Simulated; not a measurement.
The numbers below are computed, except where a source is named.
Spin polarisation of the 5p1 shell in neutral indium. Start: [Kr] 4d10 5s2 5p(up 0.5, down 0.5); electrons of 5p are moved from spin down to spin up, other shells keep equal spins. Level of theory: non-relativistic Kohn-Sham, r2SCAN, spin-polarised, spherical densities, point nucleus; meta-GGA in the generalised Kohn-Sham scheme (a radial shooting solver on a logarithmic mesh with Libxc functionals). Estimate the energy gained and the exchange splitting at a moment of 1 Bohr magnetons.

Answer. At moment 1 the spin-polarisation energy is -0.253 eV and the 5p exchange splitting 1.158 eV, that is 1.158 eV per Bohr magneton; E = -I m^2/4 would give I = 1.012 eV.

Of two timed runs behind this, the shorter needed 0.25 s of wall time and the longer 0.26 s, on one thread (processor not recorded).
